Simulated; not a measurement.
`BB(C)C` + `[NH2][GaH2]` → `[CH3][GaH][NH2]` + `BBC` at 600 K and 1 bar (formal exchange of groups at a C–B bond).

Program: an electronic-structure code. Geometries: PBE0-D4/def2-TZVP. ΔE: electronic, gas phase. CCSD(T)/CBS adds triple-zeta CCSD(T) − MP2 to the extrapolated MP2 energy (def2 sets, frozen cores). For Ga outer-core shells are correlated without core-valence functions, which leaves a few kJ/mol of doubt a bond. Scalar relativity is left out up to krypton. One conformer a species, not always the lowest.

```csv
species,CCSD(T)/CBS energy (Eh),H − E (kJ/mol),S (J/(mol·K))
`BB(C)C`,-130.47941,314.2,413.9
`[NH2][GaH2]`,-1981.05479,138.9,317.7
`[CH3][GaH][NH2]`,-2020.32995,230.7,398.0
`BBC`,-91.20122,224.9,362.1
```

H − E and S are ideal-gas, rigid-rotor, harmonic terms from PBE0-D4/def2-TZVP, for one conformer and one mirror image of each species. 1 Eh = 2625.50 kJ/mol, R = 8.31446 J/(mol·K).

Question: By hand: ΔE, ΔH, ΔS and ΔG.

Answer: ΔE = (-2020.32995) + (-91.20122) − (-130.47941) − (-1981.05479) = 0.00303 Eh = 8.0 kJ/mol. Δ(H − E) = 230.7 + 224.9 − 314.2 − 138.9 = 2.5, so ΔH = 10.5 kJ/mol. ΔS = 398.0 + 362.1 − 413.9 − 317.7 = 28.5 J/(mol·K). ΔG = 10.5 − 600 × (28.5)/1000 = -6.6 kJ/mol.

Question: By hand: the equilibrium constant, and the temperature at which ΔG would vanish if ΔH and ΔS stayed fixed.

Answer: log₁₀ K = −ΔG/(RT ln 10) = 0.6. ΔG = 0 at ΔH/ΔS = 368 K.

TΔS isn't small against ΔH here. A doubt of 5 kJ/mol in ΔE shifts log₁₀ K by 0.4 here. Other conformers and mirror images would add mixing entropy, several J/(mol·K) or more a flexible species. Modes under 60 cm⁻¹, often nearly free rotors, make the harmonic entropy too high. These are equilibria of isolated gas molecules and say nothing of rates. Largest T1 diagnostic: 0.014 (customary marks: 0.02 for closed shells, 0.045 for open ones).

Wall times of runs on species here (6 to 12 atoms): PBE0-D4/def2-TZVP relaxation (4 runs), 2.3 to 69 s each; PBE0-D4/def2-TZVP vibrational analysis (4 runs), 11 s to 2.4 min each. They ran on 2 to 4 threads of various AMD EPYC and Arm Neoverse processors (where recorded). Some hosts were shared, so the times are rough. The program was a development build.
